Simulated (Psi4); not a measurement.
C6H12BO2, charge +1, singlet, geometry from GFN2-xTB (a state made from the parent by changing its charge). Base run: Psi4 with PBE/STO-3G.

The Psi4 input:
```
memory 2 GB

molecule mol {
1 1
C     1.492026    1.213490   -0.644701
C     0.793425   -0.056765   -0.211461
C     1.321262   -1.269179   -0.939925
O     1.208058   -0.248026    1.266404
B     0.081728    0.017069    1.778382
O    -1.087043    0.273300    1.366875
C    -0.809524    0.053403   -0.138852
C    -1.543795   -1.224302   -0.481788
C    -1.403011    1.252106   -0.838926
H     2.565422    1.086214   -0.524448
H     1.186312    2.069587   -0.049962
H     1.288777    1.413631   -1.693242
H     0.937767   -2.199159   -0.533756
H     2.405486   -1.287845   -0.862986
H     1.053653   -1.204028   -1.991749
H    -2.601751   -1.093802   -0.266060
H    -1.437389   -1.444668   -1.540523
H    -1.184073   -2.069120    0.098695
H    -0.984702    2.189357   -0.487526
H    -1.232937    1.166585   -1.909418
H    -2.475626    1.273196   -0.663248
}

set {
  basis sto-3g
  reference rks
}

energy('pbe')
print_variables()
```

Each row names what was changed in the base input (with any setting that the change needs).

| change | E (Eh) | core-seconds (rough) | outcome |
|---|---|---|---|
| base | -405.27588 | 10 | converged |
| functional = b2plyp | -405.13933 | 10 | converged |
| functional = hf (with energy('scf')) | -403.37300 | 4 | converged |
| functional = m06-l | -405.67837 | 30 | converged |
| functional = tpssh | -405.90215 | 30 | converged |
| functional = pw6b95 | -406.32150 | 20 | converged |
| functional = pbe0-dh | -405.25664 | 10 | converged |
| functional = wb97m-v | - | - | cut at the time limit |
| functional = x3lyp | -405.59200 | 10 | converged |
| functional = dsd-pbep86 | -404.60771 | 10 | converged |
| functional = blyp | -405.55179 | 20 | converged |
| functional = bp86 | -405.78011 | 10 | converged |
| functional = revpbe | -405.69562 | 10 | converged |

Totals shift with the method and basis; they matter in differences.
